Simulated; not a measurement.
Relaxation path of Cl2Cu2 (start arrangement: zigzag chain, atoms in the order Cu-Cl-Cu-Cl). Calculation: PBE0-D3(BJ)/def2-TZVP, restricted as run.

```xyz
4

Cu    -0.5826     0.0000    -3.0411
Cl     0.5826     0.0000    -1.0137
Cu    -0.5826     0.0000     1.0137
Cl     0.5826     0.0000     3.0411
```
Charge 0, spin multiplicity 1.

Energy above the end point at the optimiser's evaluations (trial steps that it rejected included):

```
evaluation | kcal/mol
        1 | ############################## 43.28
        2 | ####################### 32.52
        3 | ################### 26.98
        4 | ################# 24.54
        5 | ################ 23.11
        6 | ############### 21.69
        7 | ############## 20.26
        8 | ############# 18.92
        9 | ############ 17.34
       10 | ########### 15.38
       11 | ######### 13.30
       12 | ######## 12.09
       13 | ######## 11.02
       14 | ####### 10.15
       15 | ##### 7.90
       16 | ## 3.51
       17 |  0.36
       18 |  0.00
       19 |  0.00
```

Distances along the way (Å):

```
evaluation  Cu1–Cl4
----------  -------
1              6.19
4              6.06
8              5.12
11             4.25
15             2.92
19             2.26
```

Outcome: the atoms rearrange to a network that is planar, 4 bonds (2 Cl with 2 neighbours, 2 Cu with 2 neighbours); minimum (D2h).
